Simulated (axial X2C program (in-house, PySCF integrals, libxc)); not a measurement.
# DsCl: a run with one poor setting

Calculated with an in-house relativistic program for diatomic molecules. Two-component (2c) means X2C with spin–orbit coupling and atomic mean-field two-electron Coulomb and Gaunt terms. Basis: Ds dyall-v2z [12s14p11d8f], Cl dyall-v2z [6s6p1d] (cores contracted in-house); Gaussian nuclei, density fitting, unrestricted open shells. Masses: Ds 281 u (mass number), Cl 34.969 u.

One setting of this run was spoiled on purpose, so its numbers are not properties of DsCl. Level: HF, two-component; state Ω = 5/2 (⟨Sz⟩ = 0.56, ⟨Lz⟩ = 1.94 at HF).

```json
{"R (Å)": "1.977", "E − E(lowest point) (eV)": "not converged", "SCF iterations": "6"}
{"R (Å)": "2.067", "E − E(lowest point) (eV)": "not converged", "SCF iterations": "6"}
{"R (Å)": "2.136", "E − E(lowest point) (eV)": "not converged", "SCF iterations": "6"}
{"R (Å)": "2.204", "E − E(lowest point) (eV)": "not converged", "SCF iterations": "6"}
{"R (Å)": "2.272", "E − E(lowest point) (eV)": "not converged", "SCF iterations": "6"}
{"R (Å)": "2.352", "E − E(lowest point) (eV)": "not converged", "SCF iterations": "6"}
{"R (Å)": "2.431", "E − E(lowest point) (eV)": "not converged", "SCF iterations": "6"}
{"R (Å)": "2.533", "E − E(lowest point) (eV)": "not converged", "SCF iterations": "6"}
{"R (Å)": "2.658", "E − E(lowest point) (eV)": "not converged", "SCF iterations": "6"}
{"R (Å)": "2.840", "E − E(lowest point) (eV)": "not converged", "SCF iterations": "6"}
```

Output at the reference distance:

```
two-component X2C + atomic mean field  HF
basis functions 194  fitting functions 1074  grid points 5084
iter        total energy     max residual
   1     -45416.546684020     3.04e+00
   2     -45416.602243427     2.32e-02
   3     -45416.604068869     3.12e-03
   4     -45416.604547333     3.49e-03
   5     -45416.604759557     3.89e-03
   6     -45416.605006076     2.90e-03
NOT converged
one-electron -61929.20999976  Coulomb 16843.24781420  exact exchange -707.73540023  xc functional 0.00000000  nuclear repulsion 435.54638399  atomic mean-field constant -58.45400275
```

Problem. Which setting was spoiled?
A. integration grid too coarse
B. virtual space cut too low
C. too few iterations allowed
D. an excited determinant was followed
E. density fitting set too sparse

Solution. C. Too few iterations allowed: 3 iterations an attempt, two attempts.

Of two timed runs behind this (inputs of 2 atoms; 1 unconverged or failed), the shorter lasted 4.8 s of wall time and the longer 32 s, on one thread of Intel Xeon at 2.3 GHz. The hosts were shared with other jobs.
